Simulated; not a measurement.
Reaction (ligand exchange at the Si–C bond): `CO[SiH](Cl)C#N` + CH₃OH → `CO[SiH](Cl)OC` + `C#N`

Program: an electronic-structure code. Geometries: PBE0-D4/def2-TZVP. ΔE: electronic, gas phase. CCSD(T)/CBS adds triple-zeta CCSD(T) − MP2 to the extrapolated MP2 energy (def2 sets, frozen cores). This one scheme is used for every species. DFT in def2-TZVPP. B3LYP here is the variant with VWN-RPA as its local correlation; programs differ in this. One conformer a species, not always the lowest.

```
          level  ΔE (kcal/mol)
         B2PLYP          -17.3
          B3LYP          -16.8
CCSD/def2-TZVPP          -17.7
 MP2/def2-QZVPP          -17.3
```

(1) What does CCSD(T)/CBS give? (Best estimate.)

Largest T1 diagnostic among the species: 0.014.

## Answers

(1) The calculation gave: -17.5 kcal/mol. The listed levels differ from it by 0.2, 0.7, -0.2, 0.2 kcal/mol.

From PBE to PBE0 (25 % exact exchange), in def2-TZVPP and without D4, ΔE moves by −1.0 kcal/mol. The D4 term adds −0.7 kcal/mol with B3LYP and −0.4 kcal/mol with PBE0; it sums over pairs of atoms, weighted by their polarisabilities, and B3LYP, whose exchange is more repulsive, gets the larger term. In def2-TZVPP, CCSD(T) changes the Hartree–Fock value by +1.8 kcal/mol (the triples alone add +0.4 kcal/mol) and MP2 changes it by +1.9 kcal/mol.

CCSD(T)/CBS has its own doubt, a few kJ/mol and more with outer-core shells, so smaller differences from it don't rank the levels.

Wall times of runs on species here (3 to 13 atoms): PBE0-D4/def2-TZVPP single point (4 runs), 0.3 to 14 s each on 2 to 4 threads, plus one NVIDIA H100 GPU for one of the runs; CCSD(T)/def2-QZVPP single point (2 runs), 3.6 to 87 s each on 2 threads. They ran on AMD EPYC 7R13 or Arm Neoverse V1 (where recorded). Some hosts and some GPUs were shared, and the program was a development build.
